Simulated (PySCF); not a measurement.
**Fm⁸⁴⁺: ionisation energy**

Fm⁸⁴⁺ [Ne] 3s2 3p4 (3P) → Fm⁸⁵⁺ [Ne] 3s2 3p3 (4S), as a difference of total energies. Computed with PySCF 2.14 in an uncontracted even-tempered set (16 s from 31 bohr⁻², ratio 2.5; 13 p from 40 bohr⁻², ratio 2.5; 4 d from 160 bohr⁻², ratio 2.7; 4 f from 240 bohr⁻², ratio 2.7), with the spin-free X2C one-electron Hamiltonian (Gaussian nucleus). Correlated levels: outer shells: 1s2 frozen; virtual orbitals above 40 to 60 times the deepest correlated orbital energy dropped. The calculations carry no spin-orbit coupling.

| method | ionisation energy (eV) |
| --- | --- |
| UHF | 12653.4 |
| LDA | 12655.1 |
| PBE | 12658.0 |
| PBE0 | 12657.4 |
| r2SCAN | 12657.5 |
| PW91 | 12659.6 |
| MN15 | 12682.0 |
| MP2 (outer shells) | 12654.8 |
| SCS-MP2 (outer shells) | 12654.9 |

Spin-orbit coupling is strong in these open shells (close to jj coupling). The scalar numbers leave it out and a first-order estimate fails, so it can dominate the gap to the real levels.

The ground level that NIST lists for one species does not belong to the high-spin term computed here, so part of any gap is the choice of state.

Breit and QED terms and the two-electron picture change are absent.

For comparison: 12220 ± 200 eV (theoretical estimate listed by NIST; NIST Atomic Spectra Database, ionization energies).
